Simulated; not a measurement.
The thorium ion Th0.5+, 89.5 electrons, occupied as [Rn] 5f0.5 6d2 7s1 (fractional occupations, a model configuration). Method: scalar-relativistic Kohn-Sham, SCAN, spin-unpolarised, spherical densities, finite nucleus; meta-GGA in the generalised Kohn-Sham scheme; Fermi nuclear charge, rms radius 5.7848 fm; computed with a radial shooting solver on a logarithmic mesh with Libxc functionals.

X-ray form factor f0, the Fourier transform of the density (f0(0) = 89.5):

sin(theta)/lambda (1/angstrom),f0 (electrons)
0.05,87.883
0.1,84.038
0.15,79.522
0.2,75.062
0.25,70.855
0.3,66.963
0.4,60.125
0.5,54.283
0.6,49.159
0.8,40.733
1,34.355
1.25,28.220
1.5,23.385
2,17.043

The run behind this took 0.16 s of wall time on one thread (processor not recorded).
